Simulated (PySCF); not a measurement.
**Dipole moment and polarisability of `BCBB(C)C`**

C3H11B3.
Atom-mapped SMILES: `[BH2:1][CH2:2][BH:3][B:4]([CH3:5])[CH3:6]` (hydrogens: H7, H8 on B1; H9, H10 on C2; H11 on B3; H12, H13, H14 on C5; H15, H16, H17 on C6)

Structure used (PBE0-D3(BJ)/def2-SVP), in Å, numbered top down from 1:
```xyz
17
C3H11B3 angstrom
B      2.577   -0.572   -1.305
C      1.292    0.277   -1.413
B      0.774    0.453    0.067
B     -0.806    0.131    0.528
C     -1.910    1.254    0.553
C     -1.214   -1.335    0.944
H      2.590   -1.742   -1.620
H      3.585   -0.087   -0.840
H      0.527   -0.053   -2.128
H      1.597    1.330   -1.599
H      1.583    0.842    0.891
H     -2.937    0.870    0.438
H     -1.852    1.674    1.578
H     -1.754    2.100   -0.133
H     -1.614   -1.784    0.012
H     -0.401   -1.994    1.283
H     -2.041   -1.363    1.672
```

Level: CAM-B3LYP/def2-SVPD (PySCF), static field, nuclei fixed, core orbitals frozen in the response. The polarisability tensor in these axes (au):

```
x   92.22 -3.25 -9.57
y   -3.25 79.00  1.52
z   -9.57  1.52 73.67
```

Problem. Diagonalise the tensor; give its mean and Δα, where Δα² is half the sum of the squared differences of the eigenvalues.

Solution. Principal values 69.62, 78.29 and 96.98 au; mean 81.63 au = 12.10 Å³ = 13.46 × 10⁻⁴⁰ C²·m²/J; Δα = 24.22 au (30 % of the mean).

Problem. What is the dipole moment, and where does it point?

Solution. (-1.06, 0.49, -0.15) D, 1.17 D in size, pointing from the negative to the positive side. Measured along this direction, the outermost atoms are H8 at the negative end and H12 at the positive end.

Problem. In a dilute gas of rigid molecules at 500 K, how does the orientational term μ²/3kT compare with the electronic polarisability?

Solution. In Gaussian units μ²/3kT = 6.64 Å³ against 12.10 Å³, a ratio of 0.55; the Debye molar polarisation (4π/3)N_A(α + μ²/3kT) is 47.3 cm³/mol, leaving out the vibrational part.

Problem. What are the principal values of the traceless quadrupole moment, Θ = ½Σq(3rr − r²1), about the centre of nuclear charge?

Solution. -5.17, 0.94, 4.23 D·Å. The values depend on the origin, since the dipole doesn't vanish. The electronic extent ⟨r²⟩ about the same centre is 882 bohr², a root-mean-square distance of 2.37 Å for the 44 electrons.

Problem. Rayleigh depolarisation ratio (linearly polarised light, static tensor)?

Solution. ρ = 3Δα²/(45ᾱ² + 4Δα²) = 1760.4/(299861 + 2347.2) = 0.00583.

Problem. Refractivity n − 1 of an ideal gas of it at 273.15 K and 1 atm, from the electronic α?

Solution. N = p/kT = 2.6868 × 10¹⁹ cm⁻³, so n − 1 = 2π × N × 12.10 × 10⁻²⁴ cm³ = 2042 × 10⁻⁶ at long wavelengths.

Problem. Sum over states: ᾱ = Σ f/ω², ω in Eh. What share falls to these 10 lowest TDDFT singlets (eV, f)? 4.52, 0.0109; 5.27, 0.0051; 5.81, 0.0026; 6.03, 0.0392; 6.30, 0.0135; 6.67, 0.0014; 6.79, 0.0083; 7.07, 0.0604; 7.18, 0.0022; 7.71, 0.0177.

Solution. They add up to 2.94 au, 3.6 % of the 81.63 au; the largest single term is 0.90 au, from the state at 7.07 eV. Terms in order: 0.39, 0.14, 0.06, 0.80, 0.25, 0.02, 0.13, 0.90, 0.03, 0.22 au. Higher excitations give the rest. The strengths listed sum to 0.161.

Geometry: PBE0-D3(BJ)/def2-SVP, one conformer, isolated molecule.

Time and hardware: the TDDFT CAM-B3LYP/def2-SVPD run behind this (17 atoms in its input) took 96 s of wall time on one thread of Arm Neoverse V2, with a peak memory of 1.1 GiB. The host was shared with other jobs.
